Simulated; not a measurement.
Input (PBE0/def2-SVP):

Input:
```yaml
crystal:
  periodic: [false, false, false]
  atoms:
    - {symbol: C, position_ang: [1.61066222, -0.92367776, -0.86699174]}
    - {symbol: C, position_ang: [0.88579345, -0.35238110, 0.30141020]}
    - {symbol: C, position_ang: [1.67818946, 0.82283419, 0.88635940]}
    - {symbol: C, position_ang: [-0.61833399, -0.00421346, -0.01656568]}
    - {symbol: C, position_ang: [-1.32792665, -1.27122290, -0.51168381]}
    - {symbol: C, position_ang: [-0.71988888, 1.08085344, -1.09382992]}
    - {symbol: C, position_ang: [-1.32360119, 0.47384945, 1.25860631]}
    - {symbol: H, position_ang: [2.27314429, -0.30875635, -1.46177025]}
    - {symbol: H, position_ang: [1.45893178, -1.94591429, -1.18265953]}
    - {symbol: H, position_ang: [0.82736251, -1.13232014, 1.07257817]}
    - {symbol: H, position_ang: [1.21390279, 1.22655701, 1.78516434]}
    - {symbol: H, position_ang: [1.77669033, 1.63338970, 0.16177626]}
    - {symbol: H, position_ang: [2.68502735, 0.49702940, 1.15118244]}
    - {symbol: H, position_ang: [-2.39077464, -1.07550239, -0.66858761]}
    - {symbol: H, position_ang: [-0.91065735, -1.62140147, -1.45613619]}
    - {symbol: H, position_ang: [-1.24169781, -2.08045248, 0.21794512]}
    - {symbol: H, position_ang: [-0.22043768, 0.77007707, -2.01315217]}
    - {symbol: H, position_ang: [-1.76704984, 1.28077902, -1.33153829]}
    - {symbol: H, position_ang: [-0.27325057, 2.02036838, -0.76533581]}
    - {symbol: H, position_ang: [-2.39200477, 0.60258586, 1.07168016]}
    - {symbol: H, position_ang: [-0.93628719, 1.43077353, 1.60831560]}
    - {symbol: H, position_ang: [-1.21226599, -0.25346415, 2.06670908]}
basis:
  gaussian:
    orbitals: def2-SVP
hamiltonian:
  xc: {name: PBE0}
magnetization: {spin_polarized: true, initial_magnetization: 1}
```

Output:

```
Functional definition: PBE0
integrals: 0.14 GiB planned
1976 factors; their error is unknown
0.24 GiB of the device are held for the grids
1.06 GiB of device memory are held for the factors and their scratch space
mean field: 1.10 GiB planned
mean field evaluation 1: about -7476.3037 eV, gradient 4.8e1 eV
mean field evaluation 2: about -7473.1527 eV, gradient 5.4e1 eV
mean field evaluation 4: about -7488.0446 eV, gradient 2.1e0 eV
mean field evaluation 8: about -7488.0602 eV, gradient 1.1e-1 eV
mean field evaluation 16: about -7488.0305 eV, gradient 3.4e-4 eV
mean field -7488.03053466 eV, -275.1800465794 hartree, gradient 5.7e-5 eV, S^2 0.754660; 0 other end points of the search recorded, 0 dependent functions left out
reference -7488.03056492 eV, -275.1800476916 hartree; 29, 28 occupied and 144, 145 virtual orbitals, 1976 factors
Total energy: -7488.03056492 eV, -275.1800476916 hartree
```
